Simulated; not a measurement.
Species: Sg+. Configuration: [Rn] 5f14 6d3 7s2. Method: scalar-relativistic Kohn-Sham, LDA (Slater exchange, Perdew-Wang correlation), spin-polarised, spherical densities, finite nucleus; open shells are filled with parallel spins first (spin-orbit coupling, left out, can overturn this in heavy ions); Fermi nuclear charge, rms radius 5.97 fm (estimated from 0.836 A^(1/3) + 0.57 fm); computed with a radial shooting solver on a logarithmic mesh with Libxc functionals.

Unscreened Slater integrals over Kohn-Sham orbitals (hartree). They are taken over the spin-up orbitals.

integral      value
F0(6d,6d)   0.42386
F2(6d,6d)   0.22238
F4(6d,6d)   0.14704
F0(6d,7s)   0.36119
G2(6d,7s)   0.13971
F0(6d,5f)   0.53647
F2(6d,5f)   0.15232
F4(6d,5f)  0.075106
G1(6d,5f)  0.061946
G3(6d,5f)  0.051090
G5(6d,5f)  0.039858
F0(6d,6p)   0.50030
F2(6d,6p)   0.23362
G1(6d,6p)   0.25360
G3(6d,6p)   0.15853
F0(7s,7s)   0.32732
F0(7s,5f)   0.41626
G3(7s,5f)  0.019476
F0(7s,6p)   0.39744
G1(7s,6p)  0.045769
F0(5f,5f)    1.0490
F2(5f,5f)   0.52711
F4(5f,5f)   0.34777
F6(5f,5f)   0.25690
F0(5f,6p)   0.76588
F2(5f,6p)   0.31621
G2(5f,6p)   0.17458
G4(5f,6p)   0.13388
F0(6p,6p)   0.65764
F2(6p,6p)   0.35977

Derived for the open shells (J is the average intra-shell exchange parameter used in DFT+U). 6d: Racah B = F2/49 - 5 F4/441 = 0.002871 hartree, C = 35 F4/441 = 0.01167 hartree, C/B = 4.06, F4/F2 = 0.661, J = (F2 + F4)/14 = 0.02639 hartree.

Timing: the run behind this needed 0.45 s (wall time) on one thread (processor not recorded).
